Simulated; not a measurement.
`BC(O)[SiH3]` + CH₃SH → `CSC(O)[SiH3]` + BH₃  (substitution at a C–B bond)

Program: an electronic-structure code. Geometries: PBE0-D4/def2-TZVP. ΔE: electronic, gas phase. CCSD(T)/CBS adds triple-zeta CCSD(T) − MP2 to the extrapolated MP2 energy (def2 sets, frozen cores). This one scheme is used for every species. DFT in def2-TZVPP. B3LYP here is the variant with VWN-RPA as its local correlation; programs differ in this. One conformer a species, not always the lowest.

```tsv
level	ΔE (kJ/mol)	difference from CCSD(T)/CBS
PBE-D4	69.7	14.7
r2SCAN-D4	66.9	11.9
PBE0-D4	65.9	10.9
B3LYP-D4	58.3	3.3
ωB97X-V	55.8	0.8
ωB97M-V	61.0	6.0
B2PLYP	59.0	4.0
PBE	74.0	19.0
r2SCAN	68.3	13.3
PBE0	69.9	14.9
B3LYP	65.2	10.2
HF/def2-TZVPP	48.3	-6.7
MP2/def2-TZVPP	51.9	-3.1
SCS-MP2/def2-TZVPP	49.3	-5.7
CCSD/def2-TZVPP	57.0	2.0
CCSD(T)/def2-TZVPP	56.8	1.8
HF/def2-QZVPP	48.3	-6.7
MP2/def2-QZVPP	50.8	-4.2
SCS-MP2/def2-QZVPP	48.4	-6.6
HF/CBS(def2)	48.3	-6.7
MP2/CBS(def2)	50.1	-4.9
CCSD/CBS(def2)	55.2	0.2
CCSD(T)/CBS	55.0	0
```

Largest T1 diagnostic among the species: 0.013.

In def2-TZVPP, CCSD(T) changes the Hartree–Fock value by +8.5 kJ/mol (the triples alone add −0.2 kJ/mol) and MP2 changes it by +3.6 kJ/mol. The D4 term adds −6.8 kJ/mol with B3LYP and −3.9 kJ/mol with PBE0; it sums over pairs of atoms, weighted by their polarisabilities, and B3LYP, whose exchange is more repulsive, gets the larger term. From PBE to PBE0 (25 % exact exchange), in def2-TZVPP and without D4, ΔE moves by −4.1 kJ/mol.

CCSD(T)/CBS has its own doubt, a few kJ/mol and more with outer-core shells, so smaller differences from it don't rank the levels.

Wall times of runs on species here (4 to 13 atoms): B97M-V/def2-TZVPP single point (3 runs), 0.9 to 14 s each; B3LYP-D4/def2-TZVPP single point (4 runs), 0.5 to 6.5 s each; PBE0-D4/def2-TZVP vibrational analysis (3 runs), 3.5 s to 3.1 min each; CCSD(T)/def2-TZVPP single point (4 runs), 0.85 s to 7.9 min each. They ran on 2 to 4 threads of various Arm Neoverse and Intel Xeon processors (where recorded). Some hosts were shared, so the times are rough. The program was a development build.
